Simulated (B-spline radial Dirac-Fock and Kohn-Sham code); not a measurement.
# Lr²⁹⁺: scattering cross sections and density moments

System: Lr²⁹⁺, configuration 1s2 2s2 2p6 3s2 3p6 3d10 4s2 4p6 4d10 4f14 5s2 5p6 5d6.

The computed values come from a radial atomic solver: relativistic Hartree-Fock (Dirac-Fock) wave functions, averaged over the configuration.

* Sum of ⟨r⟩: 20.00 bohr
* Sum of ⟨r²⟩: 8.771 bohr²
* Sum of ⟨1/r⟩: 946.05 per bohr
* Langevin diamagnetic susceptibility: -6.95 × 10⁻⁶ cm³/mol
* Lamb shielding (α²/3)Σ⟨1/r⟩: 16790 ppm

Coherent scattering is the Thomson cross section weighted by f₀², without anomalous dispersion; incoherent scattering is Klein-Nishina weighted by S. The Lamb formula is the non-relativistic shielding expression. Electron correlation is left out. A dash stands where the photon energy is too low for the impulse approximation behind that column.

```
hν (keV)  coherent (b)  incoherent (b)  incoherent per electron (b)
       1          3622               –                            –
  8.0478          2680           4.912                       0.0664
      10          2359           6.547                       0.0885
 17.4793          1468           12.06                        0.163
      20          1272           13.56                        0.183
      30         776.5           18.11                        0.245
      50         385.2           23.53                        0.318
     200         40.05           26.29                        0.355
```
